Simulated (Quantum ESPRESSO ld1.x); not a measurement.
All-electron atom: the polonium ion Po27+ in [Kr] 4d10 4f11. All-electron calculation, Dirac Kohn-Sham, BLYP, spin-unpolarised, spherical densities, point nucleus; open shells are shared between the two j in proportion to 2j + 1. Program: ld1.x of Quantum ESPRESSO 7.5.

X-ray form factor f0, the Fourier transform of the density (f0(0) = 57):

| sin(theta)/lambda (1/angstrom) | f0 (electrons) |
|---|---|
| 0.05 | 56.896 |
| 0.1 | 56.587 |
| 0.15 | 56.076 |
| 0.2 | 55.374 |
| 0.25 | 54.490 |
| 0.3 | 53.439 |
| 0.4 | 50.903 |
| 0.5 | 47.913 |
| 0.6 | 44.631 |
| 0.8 | 37.807 |
| 1 | 31.467 |
| 1.25 | 25.095 |
| 1.5 | 20.640 |
| 2 | 15.777 |

The run behind this took 1.1 s of wall time on one thread (processor not recorded).
